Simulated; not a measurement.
Q: These are the eigenvalues of the occupied orbitals of an atom or ion with whole-number occupations (eV). Calculated with a radial shooting solver on a logarithmic mesh with Libxc functionals: scalar-relativistic Kohn-Sham, SOGGA, spin-polarised, spherical densities, finite nucleus; Fermi nuclear charge, rms radius of each element as measured or else 0.836 A^(1/3) + 0.57 fm.

1s up: -128662.1
1s down: -128662.1
2s up: -24462.82
2s down: -24462.77
2p up: -20023.61
2p down: -20023.56
3s up: -6264.939
3s down: -6264.112
3p up: -5044.634
3p down: -5043.768
3d up: -4050.832
3d down: -4050.138
4s up: -1638.881
4s down: -1638.309
4p up: -1240.694
4p down: -1240.195
4d up: -862.9063
4d down: -862.3519
4f up: -471.3129
4f down: -470.4805
5s up: -375.2399
5s down: -372.5619
5p up: -249.6366
5p down: -246.2067
5d up: -123.5405
5d down: -119.4349
6s up: -58.5764
6s down: -54.4868
6p up: -28.3532
6p down: -25.0498
5f up: -9.4914
7s up: -5.9231
6d up: -3.6933
7p up: -2.0235

Which element is it, and in what charge state? The configuration may be excited. Open shells, if any, are filled with parallel spins first.

A: Z = 96, curium, charge 0: Cm in [Rn] 5f7 6d1 7s1 7p1. The list shows which subshells hold electrons but not how many an open one holds; the 1s level, -4728.2 hartree, gives Z - s = 97.2 by -(Z - s)^2/2, which with screening and relativity narrows Z to a few neighbours, and the depths of the outer levels then fix element, charge and occupations together.

Time and hardware: the calculation behind this took 0.39 s of wall time on one thread (processor not recorded).
